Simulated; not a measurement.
`[AlH2][SiH2]CS[SiH3]` + HCl → `[AlH2][SiH2]Cl` + `CS[SiH3]`  (ligand exchange at the Si–C bond)

Isolated molecules relaxed with PBE0-D4/def2-TZVP; ΔE leaves out vibrations. CCSD(T)/CBS adds triple-zeta CCSD(T) − MP2 to the extrapolated MP2 energy (def2 sets, frozen cores). This one scheme is used for every species. Functionals use def2-TZVPP. B3LYP here is the variant with VWN-RPA as its local correlation; programs differ in this. Each species was taken in one conformer, which may not be the lowest. Close contacts that the SMILES don't draw, and that count in the energies: S···Al 2.52 Å in `[AlH2][SiH2]CS[SiH3]`.

| level | ΔE (kJ/mol) |
| --- | --- |
| PBE0-D4 | -48.5 |
| B3LYP-D4 | -60.5 |
| PBE | -57.2 |
| r2SCAN | -57.1 |

Task: What does CCSD(T)/CBS give? (Best estimate.)

Result: the program gave: -54.7 kJ/mol. The listed levels differ from it by 6.2, -5.8, -2.5, -2.4 kJ/mol.

Largest T1 diagnostic among the species: 0.012.

The D4 term adds +19.0 kJ/mol with B3LYP and +10.6 kJ/mol with PBE0; it sums over pairs of atoms, weighted by their polarisabilities, and B3LYP, whose exchange is more repulsive, gets the larger term. In def2-TZVPP, CCSD(T) changes the Hartree–Fock value by +49.7 kJ/mol (the triples alone add +8.0 kJ/mol) and MP2 changes it by +50.5 kJ/mol.

CCSD(T)/CBS has its own doubt, a few kJ/mol and more with outer-core shells, so smaller differences from it don't rank the levels.

Wall times of runs on species here (2 to 14 atoms): PBE0-D4/def2-TZVPP single point (4 runs), 0.2 to 7.5 s each; B3LYP-D4/def2-TZVPP single point (4 runs), 0.25 to 11 s each; PBE0-D4/def2-TZVP relaxation (4 runs), 0.65 to 63 s each; PBE0-D4/def2-TZVP vibrational analysis (3 runs), 1.5 to 69 s each. They ran on 2 to 4 threads of Arm Neoverse V1 or Arm Neoverse V2 (where recorded). Some hosts were shared, and the program was a development build.
